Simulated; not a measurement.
`OC1=NB1` + CH₄ → `CC1=NB1` + H₂O at 500 K and 1 bar (formal exchange of groups at a C–O bond).

Program: an electronic-structure code. Geometries: PBE0-D4/def2-TZVP. ΔE: electronic, gas phase. CBS: MP2 limit from def2 TZ/QZ plus the TZ coupled-cluster correction, frozen cores. This one scheme is used for every species. Each species was taken in one conformer, which may not be the lowest.

| species | CCSD(T)/CBS energy (Eh) | H − E (kJ/mol) | S (J/(mol·K)) |
| --- | --- | --- | --- |
| `OC1=NB1` | -193.88003 | 123.1 | 301.1 |
| CH₄ | -40.46206 | 135.6 | 206.8 |
| `CC1=NB1` | -157.96353 | 186.1 | 325.9 |
| H₂O | -76.37941 | 73.2 | 206.3 |

H − E and S are ideal-gas, rigid-rotor, harmonic terms from PBE0-D4/def2-TZVP, for one conformer and one mirror image of each species. 1 Eh = 2625.50 kJ/mol, R = 8.31446 J/(mol·K).

By hand: ΔE, ΔH, ΔS and ΔG.

ΔE = (-157.96353) + (-76.37941) − (-193.88003) − (-40.46206) = -0.00085 Eh = -2.2 kJ/mol. Δ(H − E) = 186.1 + 73.2 − 123.1 − 135.6 = 0.6, so ΔH = -1.6 kJ/mol. ΔS = 325.9 + 206.3 − 301.1 − 206.8 = 24.3 J/(mol·K). ΔG = -1.6 − 500 × (24.3)/1000 = -13.8 kJ/mol.

By hand: the equilibrium constant, and the temperature at which ΔG would vanish if ΔH and ΔS stayed fixed.

log₁₀ K = −ΔG/(RT ln 10) = 1.4. ΔH and −TΔS have one sign here, so there is no such temperature.

TΔS isn't small against ΔH here. A doubt of 5 kJ/mol in ΔE shifts log₁₀ K by 0.5 here. Other conformers and mirror images would add mixing entropy, several J/(mol·K) or more a flexible species. These are equilibria of isolated gas molecules and say nothing of rates. Largest T1 diagnostic: 0.014 (customary marks: 0.02 for closed shells, 0.045 for open ones).

Wall-clock times of runs on species here (3 to 8 atoms): PBE0-D4/def2-TZVP relaxation (4 runs), 0.8 to 13 s each; PBE0-D4/def2-TZVP vibrational analysis (4 runs), 0.8 to 57 s each. They ran on 2 threads of AMD EPYC 7B13 or Arm Neoverse V2 (where recorded). Some hosts were shared with other jobs. The program was a development build.
